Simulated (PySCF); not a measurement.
C2H10Al2O4, charge +1, quartet, at a GFN2-xTB geometry of the parent state (such geometries of metal compounds can be far from the true shape) (a state made from the parent by changing its charge; the spin is typed, not shown lowest); DF-HF/cc-pVDZ run with PySCF.

PySCF was given this input:
```python
from pyscf import gto, scf

mol = gto.M(
    atom='''
Al    1.27861664   -0.10478913   -0.00879224
Al   -1.27847983    0.10484609    0.02037651
C    -0.03670196    1.75562341   -0.31964601
H     0.98916116    1.90607584    0.06485734
H    -0.64017985    2.51850419    0.18371512
H    -0.01312590    2.02294181   -1.37683142
O     1.80905857   -0.01905133    1.54985466
H     2.01234836   -0.03476708    2.47020330
O     2.29792983    0.02830284   -1.29494058
H     2.83484455    0.05258999   -2.06927220
C     0.02934674   -1.75868539   -0.30314788
H    -0.98713227   -1.90523122    0.10693582
H     0.64463238   -2.51665061    0.19329687
H    -0.01915844   -2.03638178   -1.35680243
O    -1.77195451    0.03449775    1.59188330
H    -1.95345427    0.05928468    2.51657720
O    -2.32786724   -0.04076578   -1.23997014
H    -2.88291617   -0.07260220   -2.00112969
''',
    basis='cc-pvdz',
    charge=1,
    spin=3,
    verbose=4,
)

mf = scf.UHF(mol)
mf = mf.density_fit(auxbasis='def2-universal-jkfit')
mf.kernel()
mf.analyze()
```

What the program printed (banner, timings and long lists left out):

```
PySCF version 2.14.0

[INPUT] verbose = 4
[INPUT] num. atoms = 18
[INPUT] num. electrons = 79
[INPUT] charge = 1
[INPUT] spin (= nelec alpha-beta = 2S) = 3
[INPUT] symmetry False subgroup None
[INPUT] Mole.unit = angstrom
[INPUT] Symbol           X                Y                Z      unit          X                Y                Z       unit  Magmom
[...]
nuclear repulsion = 572.371002552284
number of shells = 70
number of NR pGTOs = 308
number of NR cGTOs = 170
basis = cc-pvdz
ecp = {}

******** <class 'pyscf.df.df_jk.DFUHF'> ********
method = DFUHF
initial guess = minao
damping factor = 0
level_shift factor = 0
DIIS = <class 'pyscf.scf.diis.CDIIS'>
diis_start_cycle = 1
diis_space = 8
diis_damp = 0
SCF conv_tol = 1e-09
SCF conv_tol_grad = None
SCF max_cycles = 50
direct_scf = False
number electrons alpha = 41  beta = 38
Set gradient conv threshold to 3.16228e-05
******** <class 'pyscf.df.df.DF'> ********
auxbasis = def2-universal-jkfit
init E= -865.889988046928

cycle= 1 E= -863.990206910375  delta_E=  1.9  |g|= 0.809  |ddm|= 3.34

cycle= 2 E= -864.188816873774  delta_E= -0.199  |g|= 0.666  |ddm|= 1.79

cycle= 3 E= -864.398261131084  delta_E= -0.209  |g|= 0.0993  |ddm|= 0.53

cycle= 4 E= -864.432673554387  delta_E= -0.0344  |g|= 0.0645  |ddm|= 0.683
cycle= 5 E= -864.45227855987  delta_E= -0.0196  |g|= 0.0448  |ddm|= 0.592
cycle= 6 E= -864.462226444501  delta_E= -0.00995  |g|= 0.0243  |ddm|= 0.474
cycle= 7 E= -864.463954393888  delta_E= -0.00173  |g|= 0.0157  |ddm|= 0.118
cycle= 8 E= -864.464789922415  delta_E= -0.000836  |g|= 0.00727  |ddm|= 0.0858
cycle= 9 E= -864.465007841415  delta_E= -0.000218  |g|= 0.00329  |ddm|= 0.0515
cycle= 10 E= -864.465029294849  delta_E= -2.15e-05  |g|= 0.00196  |ddm|= 0.022
cycle= 11 E= -864.46504081501  delta_E= -1.15e-05  |g|= 0.000771  |ddm|= 0.00725
cycle= 12 E= -864.465042673449  delta_E= -1.86e-06  |g|= 0.000375  |ddm|= 0.00303
cycle= 13 E= -864.465043075524  delta_E= -4.02e-07  |g|= 0.000206  |ddm|= 0.0014
cycle= 14 E= -864.465043212838  delta_E= -1.37e-07  |g|= 9.75e-05  |ddm|= 0.000817
cycle= 15 E= -864.465043249736  delta_E= -3.69e-08  |g|= 4.78e-05  |ddm|= 0.000406
cycle= 16 E= -864.465043258421  delta_E= -8.68e-09  |g|= 2.07e-05  |ddm|= 0.00023
cycle= 17 E= -864.465043259841  delta_E= -1.42e-09  |g|= 9.08e-06  |ddm|= 9.19e-05
cycle= 18 E= -864.465043260044  delta_E= -2.03e-10  |g|= 4.63e-06  |ddm|= 3.42e-05
Extra cycle  E= -864.465043260101  delta_E= -5.71e-11  |g|= 3.32e-06  |ddm|= 9.33e-06
converged SCF energy = -864.465043260101  <S^2> = 3.766405  2S+1 = 4.0081941
**** SCF Summaries ****
Total Energy =                        -864.465043260101197
Nuclear Repulsion Energy =             572.371002552283812
One-electron Energy =                -2324.227874118686486
Two-electron Energy =                  887.391828306301477
Two-electron Coulomb Energy =          970.860492850073342
DFT Exchange-Correlation Energy =      -83.468664543771865
**** MO energy ****
                             alpha | beta                alpha | beta
[...]
To work with the spin densities directly, `use mulliken_meta_spin()` only printing them here.

 ** Mulliken spin pop alpha/beta on meta-lowdin orthogonal AOs **
 ** Mulliken Spin Density (per AO)  **
spin_pop of  0 Al 1s        0.00000
spin_pop of  0 Al 2s        0.00014
spin_pop of  0 Al 3s        0.12242
spin_pop of  0 Al 4s        0.00132
spin_pop of  0 Al 2px       0.00000
spin_pop of  0 Al 2py      -0.00000
spin_pop of  0 Al 2pz       0.00000
spin_pop of  0 Al 3px       0.19016
spin_pop of  0 Al 3py       0.03505
spin_pop of  0 Al 3pz      -0.00498
spin_pop of  0 Al 4px       0.01522
spin_pop of  0 Al 4py       0.00289
spin_pop of  0 Al 4pz       0.00029
spin_pop of  0 Al 3dxy      0.00702
spin_pop of  0 Al 3dyz     -0.00028
spin_pop of  0 Al 3dz^2     0.00978
spin_pop of  0 Al 3dxz      0.00124
spin_pop of  0 Al 3dx2-y2    0.03645
spin_pop of  1 Al 1s        0.00000
spin_pop of  1 Al 2s        0.00014
spin_pop of  1 Al 3s        0.12242
[...]
spin_pop of  11 H 2px       0.00007
spin_pop of  11 H 2py       0.00009
spin_pop of  11 H 2pz       0.00007
spin_pop of  12 H 1s        0.00232
spin_pop of  12 H 2s        0.00019
spin_pop of  12 H 2px       0.00046
spin_pop of  12 H 2py      -0.00036
spin_pop of  12 H 2pz       0.00030
spin_pop of  13 H 1s       -0.01890
spin_pop of  13 H 2s        0.00019
spin_pop of  13 H 2px      -0.00001
spin_pop of  13 H 2py       0.00028
spin_pop of  13 H 2pz       0.00012
spin_pop of  14 O 1s       -0.00000
spin_pop of  14 O 2s        0.00794
spin_pop of  14 O 3s        0.00030
spin_pop of  14 O 2px       0.04185
spin_pop of  14 O 2py       0.01456
spin_pop of  14 O 2pz       0.00379
spin_pop of  14 O 3px       0.00172
spin_pop of  14 O 3py      -0.00004
spin_pop of  14 O 3pz      -0.00001
spin_pop of  14 O 3dxy      0.00001
spin_pop of  14 O 3dyz      0.00000
spin_pop of  14 O 3dz^2    -0.00004
spin_pop of  14 O 3dxz      0.00003
spin_pop of  14 O 3dx2-y2    0.00003
spin_pop of  15 H 1s       -0.00042
spin_pop of  15 H 2s        0.00006
spin_pop of  15 H 2px      -0.00002
spin_pop of  15 H 2py      -0.00001
spin_pop of  15 H 2pz       0.00000
spin_pop of  16 O 1s       -0.00000
spin_pop of  16 O 2s        0.00481
spin_pop of  16 O 3s        0.00008
spin_pop of  16 O 2px       0.02811
spin_pop of  16 O 2py       0.01414
spin_pop of  16 O 2pz       0.00210
spin_pop of  16 O 3px       0.00103
spin_pop of  16 O 3py       0.00009
spin_pop of  16 O 3pz       0.00025
spin_pop of  16 O 3dxy      0.00001
spin_pop of  16 O 3dyz      0.00001
spin_pop of  16 O 3dz^2     0.00001
spin_pop of  16 O 3dxz      0.00000
spin_pop of  16 O 3dx2-y2    0.00001
spin_pop of  17 H 1s        0.00007
spin_pop of  17 H 2s        0.00007
spin_pop of  17 H 2px      -0.00002
spin_pop of  17 H 2py      -0.00000
spin_pop of  17 H 2pz       0.00002
 ** Mulliken Spin Density (per atom)  **
spin density of  0 Al =      0.41672
spin density of  1 Al =      0.41672
spin density of  2 C =      0.96691
spin density of  3 H =      0.01125
spin density of  4 H =      0.00291
spin density of  5 H =     -0.01832
spin density of  6 O =      0.07013
spin density of  7 H =     -0.00039
spin density of  8 O =      0.05065
spin density of  9 H =      0.00013
spin density of  10 C =      0.96691
spin density of  11 H =      0.01125
spin density of  12 H =      0.00291
spin density of  13 H =     -0.01832
spin density of  14 O =      0.07013
spin density of  15 H =     -0.00039
spin density of  16 O =      0.05065
spin density of  17 H =      0.00013
 ** Mulliken pop alpha/beta on meta-lowdin orthogonal AOs **
 ** Mulliken pop       alpha | beta **
In total            41.00000 | 38.00000
 ** Mulliken atomic charges   ( Nelec_alpha | Nelec_beta ) **
charge of  0Al =      1.08966  (     6.16353      5.74681 )
charge of  1Al =      1.08966  (     6.16353      5.74681 )
charge of  2C =     -0.30000  (     3.63345      2.66654 )
charge of  3H =      0.17542  (     0.41792      0.40666 )
charge of  4H =      0.17558  (     0.41366      0.41075 )
charge of  5H =      0.17765  (     0.40201      0.42034 )
charge of  6O =     -0.78843  (     4.42928      4.35915 )
charge of  7H =      0.37869  (     0.31046      0.31085 )
charge of  8O =     -0.78933  (     4.41999      4.36934 )
charge of  9H =      0.38075  (     0.30969      0.30956 )
charge of  10C =     -0.30000  (     3.63345      2.66654 )
charge of  11H =      0.17542  (     0.41792      0.40666 )
charge of  12H =      0.17558  (     0.41366      0.41075 )
charge of  13H =      0.17765  (     0.40201      0.42034 )
charge of  14O =     -0.78843  (     4.42928      4.35915 )
charge of  15H =      0.37869  (     0.31046      0.31085 )
charge of  16O =     -0.78933  (     4.41999      4.36934 )
charge of  17H =      0.38075  (     0.30969      0.30956 )

WARN: System has nonzero charge 1; the dipole moment is origin-dependent.
Location of origin: [0. 0. 0.]

Dipole moment(X, Y, Z, Debye): -0.01628, -0.00678, -1.37855
```
